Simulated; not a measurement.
Species: Lr28+. Configuration: [Xe] 4f14 5d7.

All-electron calculation, Dirac Kohn-Sham, PBE, spin-unpolarised, spherical densities, point nucleus; open shells are shared between the two j in proportion to 2j + 1. Program: a radial shooting solver on a logarithmic mesh with Libxc functionals.

Energy parts (eV):
part                       energy
total                 -1019680.84
kinetic                1358880.80
electron-nucleus      -2675387.41
Hartree                 312140.54
exchange-correlation    -15314.77

Orbitals (lengths in bohr, moments of r in powers of bohr; r(max) is where P^2 peaks; r(90%) holds 90 % of the orbital's charge):
| orbital | occ. | eigenvalue (eV) | <1/r> | r(90%) | <r> | r(max) |
|---|---|---|---|---|---|---|
| 1s1/2 | 2 | -154629.2 | 154.8 | 0.0214 | 0.01138 | 0.006450 |
| 2s1/2 | 2 | -30834.60 | 40.21 | 0.0750 | 0.04689 | 0.04032 |
| 2p1/2 | 2 | -29835.00 | 39.97 | 0.0643 | 0.03730 | 0.02769 |
| 2p3/2 | 4 | -22988.85 | 26.01 | 0.0801 | 0.04918 | 0.03820 |
| 3s1/2 | 2 | -8624.223 | 14.35 | 0.182 | 0.1230 | 0.1148 |
| 3p1/2 | 2 | -8176.127 | 14.20 | 0.175 | 0.1148 | 0.1055 |
| 3p3/2 | 4 | -6550.048 | 10.48 | 0.204 | 0.1360 | 0.1261 |
| 3d3/2 | 4 | -5885.640 | 10.38 | 0.181 | 0.1164 | 0.09604 |
| 3d5/2 | 6 | -5581.733 | 9.741 | 0.189 | 0.1224 | 0.1013 |
| 4s1/2 | 2 | -2883.683 | 6.161 | 0.378 | 0.2641 | 0.2540 |
| 4p1/2 | 2 | -2676.512 | 6.032 | 0.378 | 0.2608 | 0.2491 |
| 4p3/2 | 4 | -2224.471 | 4.764 | 0.432 | 0.3000 | 0.2873 |
| 4d3/2 | 4 | -1909.935 | 4.599 | 0.431 | 0.2923 | 0.2733 |
| 4d5/2 | 6 | -1830.869 | 4.372 | 0.446 | 0.3031 | 0.2836 |
| 4f5/2 | 6 | -1418.376 | 4.152 | 0.432 | 0.2830 | 0.2344 |
| 4f7/2 | 8 | -1395.711 | 4.068 | 0.439 | 0.2881 | 0.2387 |
| 5s1/2 | 2 | -1215.510 | 2.915 | 0.723 | 0.5168 | 0.5062 |
| 5p1/2 | 2 | -1126.000 | 2.813 | 0.742 | 0.5267 | 0.5136 |
| 5p3/2 | 4 | -990.7102 | 2.358 | 0.829 | 0.5913 | 0.5803 |
| 5d3/2 | 2.8 | -857.4340 | 2.208 | 0.873 | 0.6155 | 0.5984 |
| 5d5/2 | 4.2 | -834.6545 | 2.130 | 0.896 | 0.6326 | 0.6163 |

The highest occupied level is 5d5/2 at -834.65 eV. Summed over all electrons, <r^2> = 9.276 bohr^2, which gives a Langevin (diamagnetic) susceptibility term of -7.35 x 10^-6 cm^3/mol. For comparison, the ionisation energy in NIST's Atomic Spectra Database is 852 eV (theoretical). In exact Kohn-Sham theory the highest level is minus the ionisation energy, but local and semilocal functionals leave it too shallow, through self-interaction and a potential that decays too fast; potentials with the right tail come closer. The density falls to 0.001 e/bohr^3 at r = 1.49 bohr.

Beside tabulated values, note that spin-unpolarised runs miss the spin-polarisation part of the exchange energy of open shells.

Run time: the run behind this took 0.15 s of wall time on one thread (processor not recorded).
